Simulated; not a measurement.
Problem. The thorium ion Th2+, 88 electrons, occupied as [Rn] 5f1 6d1. Method: Dirac Kohn-Sham, PBE, spin-unpolarised, spherical densities, point nucleus; open shells are shared between the two j in proportion to 2j + 1; speed of light set to 274.072 atomic units (2 times the physical value, a model run); computed with a radial shooting solver on a logarithmic mesh with Libxc functionals. Some entries of the table are withheld. Estimate them.

| orbital | occ. | eigenvalue (hartree) | <r^2> (bohr^2) |
|---|---|---|---|
| 1s1/2 | 2 | -3630.515 | 0.0003535 |
| 2s1/2 | 2 | -636.5760 | 0.005388 |
| 2p1/2 | 2 | (1) | 0.003912 |
| 2p3/2 | 4 | (2) | 0.004201 |
| 3s1/2 | 2 | -159.4421 | 0.03306 |
| 3p1/2 | 2 | -149.0810 | 0.03011 |
| 3p3/2 | 4 | -143.5014 | 0.03157 |
| 3d3/2 | 4 | -124.7581 | 0.02390 |
| 3d5/2 | 6 | -123.3081 | 0.02431 |
| 4s1/2 | 2 | -39.94089 | 0.1509 |
| 4p1/2 | 2 | -35.22474 | 0.1518 |
| 4p3/2 | 4 | -33.80255 | 0.1584 |
| 4d3/2 | 4 | -25.29692 | 0.1586 |
| 4d5/2 | 6 | -24.96227 | 0.1608 |
| 4f5/2 | 6 | -13.36794 | 0.1557 |
| 4f7/2 | 8 | -13.27579 | 0.1568 |
| 5s1/2 | 2 | -8.95597 | 0.6553 |
| 5p1/2 | 2 | -7.17035 | 0.7201 |
| 5p3/2 | 4 | -6.84449 | 0.7518 |
| 5d3/2 | 4 | -3.86169 | 0.9655 |
| 5d5/2 | 6 | -3.79973 | 0.9799 |
| 6s1/2 | 2 | -1.74056 | 3.256 |
| 6p1/2 | 2 | -1.24559 | 4.113 |
| 6p3/2 | 4 | -1.19289 | 4.322 |
| 5f5/2 | 0.428571 | -0.64281 | 2.648 |
| 5f7/2 | 0.571429 | -0.63577 | 2.682 |
| 6d3/2 | 0.4 | (3) | 8.701 |
| 6d5/2 | 0.6 | (4) | 8.853 |
| 7s1/2 | 0 | -0.47027 | 17.66 |
| 7p1/2 | 0 | -0.35730 | 24.04 |
| 7p3/2 | 0 | -0.34894 | 24.99 |

Solution. 
(1) 2p1/2 eigenvalue (hartree): -614.9699
(2) 2p3/2 eigenvalue (hartree): -590.2511
(3) 6d3/2 eigenvalue (hartree): -0.53185
(4) 6d5/2 eigenvalue (hartree): -0.52601

Time and hardware: the run behind this took 0.32 s on one thread (processor not recorded).
